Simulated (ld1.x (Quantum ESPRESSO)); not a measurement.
Pseudopotential generation for Am (Z = 95): PAW, PBE, fully relativistic.

Input for ld1.x (Quantum ESPRESSO) 7.5:

```
&input
   title='Am', zed=95., rel=2, dft='PBE', iswitch=3,
   config='[Rn] 5f7 6d0 7s2 7p0', rel_dist='average',
   nld=7, rlderiv=3.55, eminld=-4.0, emaxld=5.0, deld=0.02
 /
 &inputp
   pseudotype=3, lpaw=.true., tm=.true., lloc=-1, rcloc=1.10,
   nlcc=.true., new_core_ps=.true.,
   which_augfun='PSQ', rmatch_augfun=0.65,
   file_pseudopw='Am.UPF', file_wfcaegen='ae.wfc', file_wfcncgen='nc.wfc', file_beta='beta', file_chi='chi', file_wfcusgen='us.wfc'
 /
8
7S  1  0   2.00   0.00  1.25  1.45  0.0
7S  1  0   0.00   0.20  1.25  1.45  0.0
6P  2  1   6.00   0.00  2.60  3.25  0.0
7P  3  1   0.00   0.00  2.60  3.25  0.0
6D  3  2   0.00   0.00  2.25  3.05  0.0
6D  3  2   0.00   4.65  2.25  3.05  0.0
5F  4  3   7.00   0.00  0.80  1.00  0.0
5F  4  3   0.00   0.20  0.80  1.00  0.0
 &test
   configts(1)='5f7 6p6 6d0 7s2 7p0'
 /
```

Command:

```bash
ld1.x < Am.in > Am.out
```

Output (shortened: banner, matrices, multipoles, cross overlaps and the repeated all-electron block are left out):

```
[... start of the log left out ...]
     Speed at rcutus      0.199 a.u.,  v/c =  0.001452,  (v/c)^2 =  0.00000211

     Wfc 6D LC norm =  0.99994782 SC norm =  0.00005210 missing  0.00000007
     Speed at rcutus      0.441 a.u.,  v/c =  0.003216,  (v/c)^2 =  0.00001034

     Wfc 6D LC norm =  0.99995789 SC norm =  0.00003890 missing  0.00000322
     Speed at rcutus      0.438 a.u.,  v/c =  0.003194,  (v/c)^2 =  0.00001020

     Wfc 5F LC norm =  0.99963434 SC norm =  0.00036566 missing  0.00000000
     Speed at rcutus      3.575 a.u.,  v/c =  0.026087,  (v/c)^2 =  0.00068055

     Wfc 5F LC norm =  0.99965705 SC norm =  0.00034262 missing  0.00000033
     Speed at rcutus      3.508 a.u.,  v/c =  0.025599,  (v/c)^2 =  0.00065529
      Wfc-us  7S rcutus= 1.449  Estimated cut-off energy=    29.42 Ry
      Wfc-us  7S rcutus= 1.449  Estimated cut-off energy=    30.49 Ry
      Wfc-us  6P rcutus= 3.226  Estimated cut-off energy=     8.68 Ry
      Wfc-us  6P rcutus= 3.226  Estimated cut-off energy=     8.39 Ry
      Wfc-us  7P rcutus= 3.226  Estimated cut-off energy=     6.63 Ry
      Wfc-us  7P rcutus= 3.226  Estimated cut-off energy=    15.67 Ry
      Wfc-us  6D rcutus= 3.068  Estimated cut-off energy=    12.02 Ry
      Wfc-us  6D rcutus= 3.068  Estimated cut-off energy=    11.93 Ry
      Wfc-us  6D rcutus= 3.068  Estimated cut-off energy=    14.31 Ry
      Wfc-us  6D rcutus= 3.068  Estimated cut-off energy=    13.94 Ry
      Wfc-us  5F rcutus= 0.996  Estimated cut-off energy=   154.05 Ry
      Wfc-us  5F rcutus= 0.996  Estimated cut-off energy=   153.73 Ry
      Wfc-us  5F rcutus= 0.996  Estimated cut-off energy=   154.89 Ry
      Wfc-us  5F rcutus= 0.996  Estimated cut-off energy=   154.39 Ry

     Required augmentation: PSQ   radius:    0.650000

 %%%%%%%%%%%%%%%%%%%%%%%%%%%%%%%%%%%%%%%%%%%%%%%%%%%%%%%%%%%%%%%%%%%%%%%%%%%%%%
     Error in routine find_q (1):
     too many iterations
 %%%%%%%%%%%%%%%%%%%%%%%%%%%%%%%%%%%%%%%%%%%%%%%%%%%%%%%%%%%%%%%%%%%%%%%%%%%%%%

     stopping ...
```

The run stopped because no Bessel wave vectors were found for the pseudised augmentation function at its matching radius.

The run took about 1.1 s on one core of a shared server CPU.
